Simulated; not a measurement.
A single point on CH₂FHfNO₃, SMILES `O=C=[N][Hf]([OH])([OH])[F]`.

```yaml
crystal:
  periodic: [false, false, false]
  atoms:
    - {symbol: O, position_ang: [-3.562738, 0.054366, -1.255998]}
    - {symbol: C, position_ang: [-2.433098, 0.010920, -0.969876]}
    - {symbol: N, position_ang: [-1.270792, -0.034239, -0.677435]}
    - {symbol: Hf, position_ang: [0.699149, -0.094593, -0.112450]}
    - {symbol: O, position_ang: [1.227041, 1.629685, 0.510700]}
    - {symbol: O, position_ang: [0.927668, -1.433541, 1.227354]}
    - {symbol: F, position_ang: [1.767439, -0.554140, -1.630555]}
    - {symbol: H, position_ang: [1.538655, 2.420573, 0.937383]}
    - {symbol: H, position_ang: [1.106677, -1.999031, 1.970886]}
basis:
  gaussian: {orbitals: def2-QZVPP}
correlation: {method: mp2}
```

```sh
$ dft run in.yaml --threads 2 --pin off --events-out ev --progress --plain --max-ram 22528MiB --backend cuda --devices 0, --max-vram 18GiB
```

It prints (some lines left out):

```
Functional definition: HF
3028 factors; integrals over basis functions are off by at most 1.2e-3 eV
mean field evaluation 1: about -12658.2716 eV, gradient 7.4e1 eV
mean field evaluation 2: about -12658.4280 eV, gradient 7.4e1 eV
mean field evaluation 4: about -12667.2476 eV, gradient 3.9e0 eV
mean field evaluation 8: about -12667.3114 eV, gradient 4.5e-1 eV
mean field -12667.31210493 eV, -465.5151336437 hartree, gradient 5.9e-6 eV, S^2 0.000000; 0 other end points of the search recorded, 0 dependent functions left out
6 core orbitals not correlated: weight in the atoms' cores, before any rotation towards them, 1.000 or more for the frozen orbitals, at most 0.000 for the correlated occupied ones
reference -12667.31210493 eV, -465.5151336437 hartree; 24, 24 occupied and 453, 453 virtual orbitals, 3028 factors
second order -48.04638578 eV of doubles, -0.00000000 eV of singles
Total energy: -12715.35849071 eV, -467.2808057540 hartree
```

Hardware: 2 threads of an AMD EPYC 7R13 on a shared host and a share of an NVIDIA H100 80 GB. Wall time 3.9 s, peak host memory 1.1 GiB.
